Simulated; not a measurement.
**Insertion of a multiple bond into an element–hydrogen or element–carbon bond (the π bond opens)**

Start structure (C$_{3}$H$_{8}$AlN, singlet), relaxed at PBE0-D4/def2-TZVP:

```
13
angstrom
Al -1.0445 -0.8888 1.2046
C -1.0649 0.8644 2.1096
H -2.3732 -1.3507 0.4341
H -0.1413 -2.0512 1.8417
N 0.1119 -0.4683 -0.4160
C 0.7644 -0.2318 -1.3247
C 1.5874 0.0618 -2.4719
H -1.6591 0.8140 3.0285
H -1.5098 1.6480 1.4879
H -0.0621 1.1946 2.3991
H 2.5489 0.4589 -2.1429
H 1.0896 0.7997 -3.1029
H 1.7527 -0.8507 -3.0469
```

The step: CH₅Al ([CH3][AlH2]) + C₂H₃N (CC#N) → C₃H₈AlN ([CH3][C]([CH3])[N][AlH2]); bonds formed: C2–C6; dative contacts that become bonds: Al1–N5; bonds broken: Al1–C2. Computed with an electronic-structure code (basis: def2-TZVPP and def2-QZVPP); correlated methods freeze the cores. Extrapolation: Hartree–Fock as exp(−7.88 √X), correlation as X^−2.97. Energies below are by CCSD(T) at an estimated basis limit (MP2 extrapolated from triple and quadruple zeta, plus CCSD(T) − MP2 in triple zeta).

What are the electronic barrier and the energy of the step, from the start structure to the end structure? (Judge from chemistry; the value comes from the calculation.)

By the calculation: Barrier 1.244 eV; step energy -0.221 eV (downhill); reverse barrier, their difference, 1.466 eV. Barrier and step energy count from the start structure, the reverse barrier from the end structure.

The saddle point: One imaginary mode of 376i cm⁻¹.
```tsv
pair	start (Å)	saddle (Å)	end (Å)
Al1–N5	2.03	1.91	1.74
C2–C6	4.04	2.08	1.51
Al1–C2	1.97	2.15	4.01
```

Zero-point energy (harmonic, PBE0-D4): ZPE is 2.614 eV at the start and 2.646 eV at the saddle, so the barrier goes from 1.244 to 1.276 eV.

T1 diagnostic: at most 0.015.

Labels in which every atom is bracketed show which atoms are joined, not bond orders.

For scale, one of the runs: CCSD(T)/def2-TZVPP, 278 basis functions, launched by `dft run in.yaml --threads 8 --pin off --events-out ev --progress --plain --max-ram 19148MiB`. Hardware: 8 CPU threads of an Intel Xeon Platinum 8488C, shared host. Wall time 57 s; peak host memory 7.8 GiB.
